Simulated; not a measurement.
Consider the substitution at a C–N bond: `CNC(N)O` + `BNC` → `BN(C)C` + `NC(N)O`.

Isolated molecules relaxed with PBE0-D4/def2-TZVP; ΔE leaves out vibrations. CCSD(T)/CBS is the MP2 limit (def2-TZVPP, def2-QZVPP) plus CCSD(T) − MP2 in def2-TZVPP, frozen cores. One conformer a species, not always the lowest.

`CNC(N)O`:

```xyz
13

C     1.376    1.145    0.014
N     0.774   -0.156   -0.214
C    -0.653   -0.165   -0.141
N    -1.255   -1.426   -0.486
O    -1.069    0.172    1.169
H     1.157    1.572    1.001
H     2.458    1.068   -0.104
H     1.013    1.844   -0.744
H     1.139   -0.834    0.447
H    -1.014    0.589   -0.857
H    -0.996   -1.684   -1.430
H    -0.912   -2.148    0.139
H    -2.020    0.024    1.205
```

`BNC`:

Z-matrix (Å, degrees):
```
C
N 1 1.444
H 1 1.090 2 109.0
H 1 1.094 2 111.6 3 119.5
H 1 1.094 2 111.6 3 -119.5
B 2 1.383 1 126.9 3 0.1
H 2 1.008 1 113.9 3 -179.9
H 6 1.197 2 118.8 1 180.0
H 6 1.199 2 118.9 1 -0.0
```

`BN(C)C`:

Z-matrix (Å, degrees):
```
C
N 1 1.445
H 1 1.096 2 110.9
H 1 1.088 2 109.9 3 -120.3
H 1 1.096 2 110.9 3 119.4
C 2 1.445 1 113.1 3 -59.7
B 2 1.385 1 123.4 3 120.3
H 6 1.096 2 110.9 1 59.7
H 6 1.096 2 110.9 1 -59.6
H 6 1.088 2 109.9 1 -180.0
H 7 1.198 2 118.9 1 -180.0
H 7 1.198 2 118.9 1 0.0
```

`NC(N)O`:

Cartesian coordinates in Å:
```
N 1.105 0.650 0.142
C -0.219 0.126 0.009
N -0.270 -1.100 0.745
O -0.613 -0.232 -1.308
H 1.204 1.543 -0.320
H 1.766 -0.009 -0.253
H -0.910 0.909 0.370
H -1.187 -1.520 0.680
H -0.030 -0.939 1.713
H -0.846 0.572 -1.777
```

```json
{"level": "SCS-MP2/def2-TZVPP", "ΔE (eV)": "-0.03"}
{"level": "CCSD/CBS(def2)", "ΔE (eV)": "-0.02"}
```

Task: What does CCSD(T)/CBS give? (Estimate.)

Result: The calculation gave: -0.03 eV. The listed levels differ from it by 0.00, 0.01 eV.

Largest T1 diagnostic among the species: 0.012.

In def2-TZVPP, CCSD(T) changes the Hartree–Fock value by −0.07 eV (the triples alone add −0.01 eV) and MP2 changes it by −0.09 eV.

CCSD(T)/CBS has its own doubt, a few kJ/mol and more with outer-core shells, so smaller differences from it don't rank the levels.

Wall times of runs on species here (9 to 13 atoms): PBE0-D4/def2-TZVPP single point (4 runs), 0.85 to 6 s each; MP2/def2-QZVPP single point (4 runs), 4.6 to 55 s each; PBE0-D4/def2-TZVP relaxation (4 runs), 4.7 to 36 s each; PBE0-D4/def2-TZVP vibrational analysis (3 runs), 28 s to 5 min each; CCSD(T)/def2-TZVPP single point (4 runs), 10 s to 3.8 min each. They ran on 2 to 4 threads of various AMD EPYC, Arm Neoverse and Intel Xeon processors (where recorded). Some hosts were shared, so the times are rough. The program was a development build.
